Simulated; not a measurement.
Consider the redistribution: `[OH][Ge][O][SiH3]` + `C[CH2][In]([OH])[Cl]` → `[SiH3][O][Ge][Cl]` + `C[CH2][In]([OH])[OH]`.

Gas-phase electronic energies from the program, PBE0-D4/def2-TZVP geometries. CCSD(T)/CBS is the MP2 limit (def2-TZVPP, def2-QZVPP) plus CCSD(T) − MP2 in def2-TZVPP, frozen cores. DFT in def2-TZVPP. B3LYP here is the variant with VWN-RPA as its local correlation; programs differ in this. Elements past krypton have def2 core potentials. For Ge, In outer-core shells are correlated without core-valence functions, which leaves a few kJ/mol of doubt a bond. Scalar relativity is left out up to krypton. One conformer a species, not always the lowest.

Problem. Is it downhill or uphill in electronic energy at CCSD(T)/CBS, and by how much? (Best estimate.)

Solution. The program gave: Uphill: ΔE = +54.0 kJ/mol.

Problem. What do these levels give: PBE-D4, BLYP-D4, B3LYP-D4, BHLYP-D4, CAM-B3LYP-D4, ωB97M-V, B3LYP, RPA@PBE/def2-TZVPP, MP2/def2-SVP, SCS-MP2/def2-TZVPP, CCSD(T)/def2-TZVPP, SCS-MP2/def2-QZVPP? (Best estimate.)

Solution. The program gave: PBE-D4 48.7, BLYP-D4 45.9, B3LYP-D4 52.3, BHLYP-D4 59.5, CAM-B3LYP-D4 57.6, ωB97M-V 57.7, B3LYP 54.5, RPA@PBE/def2-TZVPP 56.7, MP2/def2-SVP 70.0, SCS-MP2/def2-TZVPP 59.9, CCSD(T)/def2-TZVPP 59.4, SCS-MP2/def2-QZVPP 57.1 kJ/mol.

Largest T1 diagnostic among the species: 0.015.

From r2SCAN to r2SCAN0 (25 % exact exchange), in def2-TZVPP and without D4, ΔE moves by +3.7 kJ/mol. At CCSD(T), def2-SVP lies +14.3 kJ/mol from the extrapolated value and def2-TZVPP +5.4 kJ/mol.

Wall-clock times of runs on species here (7 to 12 atoms): BLYP-D4/def2-TZVPP single point (4 runs), 1.6 to 2.9 s each; CAM-B3LYP-D4/def2-TZVPP single point (4 runs), 2.9 to 5.5 s each; wB97M-V/def2-TZVPP single point (4 runs), 9.5 to 19 s each; CCSD(T)/def2-TZVPP single point (4 runs), 87 s to 7.2 min each. They ran on 2 to 4 threads of AMD EPYC 7B13 or Arm Neoverse V1 (where recorded). Some hosts were shared with other jobs. The program was a development build.
